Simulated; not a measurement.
One change: `BCB(N)[SiH3]` becomes `BB(N)[SiH3]`.

PBE0-D4/def2-TZVP geometries, multiplicity 1. Each molecule was computed in one conformer, which needn't be the lowest.

| property | `BCB(N)[SiH3]` |
| --- | --- |
| HOMO energy (PBE/def2-TZVPP) / eV | -6.55 |
| size of the dipole moment (PBE/def2-TZVPP) / D | 2.34 |
| HOMO energy (PBE0/def2-TZVPP) / eV | -7.72 |
| LUMO energy (ωB97M-V/def2-TZVPP) / eV | 0.53 |
| HOMO energy (B3LYP/def2-TZVPP) / eV | -7.53 |
| HOMO–LUMO gap (ωB97M-V/def2-TZVPP) / eV | 10.39 |

What does the change do to each property? (Best estimate.)

Computed: 
```csv
property,`BB(N)[SiH3]`,shift
HOMO energy (PBE/def2-TZVPP) / eV,-6.12,0.43
size of the dipole moment (PBE/def2-TZVPP) / D,2.55,0.21
HOMO energy (PBE0/def2-TZVPP) / eV,-7.27,0.45
LUMO energy (ωB97M-V/def2-TZVPP) / eV,0.12,-0.41
HOMO energy (B3LYP/def2-TZVPP) / eV,-7.09,0.44
HOMO–LUMO gap (ωB97M-V/def2-TZVPP) / eV,9.51,-0.88
```

With PBE0 the HOMO rises by 0.45 eV and the LUMO falls by 0.30 eV, so the gap narrows by about 0.75 eV. PBE moves the HOMO by 0.43 eV and ωB97M-V by 0.47 eV. The zero-point energy changes by -74.1 kJ/mol with -9 modes. Dipoles are sizes alone; their direction can turn.

B3LYP here is the variant with VWN-RPA as its local correlation; programs differ in this.

Positive LUMOs are unbound, so they and the gaps depend on the basis.

Wall times of runs on species here (11 to 14 atoms): PBE0-D4/def2-TZVPP single point (2 runs), 2 to 2.4 s each; B97M-V/def2-TZVPP single point (2 runs), 5.5 to 6 s each; PBE0-D4/def2-TZVP relaxation (2 runs), 48 to 70 s each; PBE0-D4/def2-TZVP vibrational analysis (2 runs), 98 s to 2.3 min each. They ran on 2 to 4 threads of Intel Xeon Platinum 8581C. The hosts were shared, so the times are rough. The program was a development build.
